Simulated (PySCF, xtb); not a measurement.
Ga(Cp) (C5H5Ga), SMILES [Ga+].c1cc[cH-]c1 (of its parts, which are bonded in the computed structure), neutral, multiplicity 1.

GFN2-xTB (xtb) at its own geometry gives an orbital gap of 5.05 eV and a dipole moment of 2.90 D.

The structure is a stationary point at ωB97X-D3(BJ)/def2-SVP. The isomer is the one that the SMILES or the coordinates give; other isomers of the formula were not compared.

Problem. What does PySCF with HF/def2-TZVP give? (The exact figures need the calculation; the answer reports its results.)

Solution. gap 10.91 eV (levels -8.65 and 2.25 eV), dipole 0.36 D.
